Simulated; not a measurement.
PBE against PBE0 for [W(O)2F2]+, multiplicity 2. Each level is taken at its own relaxed geometries (where no basis is named, def2-TZVP with def2 ECPs; DFT functionals carry a dispersion term only where D3 is named).

The structure compared is the lowest at PBE0 among those that both levels reach and that pass the checks made (modes over 15 cm⁻¹, clear bonding, no singlet with degenerate open orbitals and, where defined, T1 under 0.022 for singlets or 0.03 for open shells and <S²> within 0.1 of the pure value). Its geometry at PBE0:

```xyz
5

W     -0.0785     0.0179    -0.0261
O      1.3629    -0.3889    -0.8937
O      0.6216    -0.0630     1.5546
F     -0.5858     1.7028    -0.4039
F     -1.3201    -1.2688    -0.2307
```
Charge +1, spin multiplicity 2.

```json
[
 {"quantity": "mean F–W bond (Å)", "PBE": "1.819", "PBE0": "1.800", "PBE − PBE0": "+0.019"},
 {"quantity": "mean O–W bond (Å)", "PBE": "1.750", "PBE0": "1.731", "PBE − PBE0": "+0.020"},
 {"quantity": "highest mode (cm⁻¹)", "PBE": "943", "PBE0": "986", "PBE − PBE0": "-43"},
 {"quantity": "harmonic zero-point energy (kcal/mol)", "PBE": "5.87", "PBE0": "5.56", "PBE − PBE0": "+0.31"}
]
```

The ab initio and DFT runs are unrestricted. Only some starts were tried; other isomers or loose complexes may lie lower. Modes are matched by rank, not by symmetry. 

PBE0 is itself an approximate functional, so these are differences between two approximations. Differences are taken before rounding.
Like structures have the same bonds, angles within 12° and torsions within 30°; open shells and d-metal species must also agree within 0.045 Å and 12 % in the top mode, and such a diatomic may not be both longer by over 0.015 Å and stiffer by over 3 % at one level, to screen out the grossest mismatches of electronic state.
Spin–orbit coupling is left out, which matters for heavy atoms. The multiplicity was held at 2; other spin states were not compared, and one may lie lower.
Bonds are judged by distance (1.2 times the sum of covalent radii, 1.32 for bridging hydrogen, 1.5 where pieces are held stiffly; atoms across a flat four-ring of two O, N, S or halogen bridges, and doubly bridged s-block atoms, are not joined).
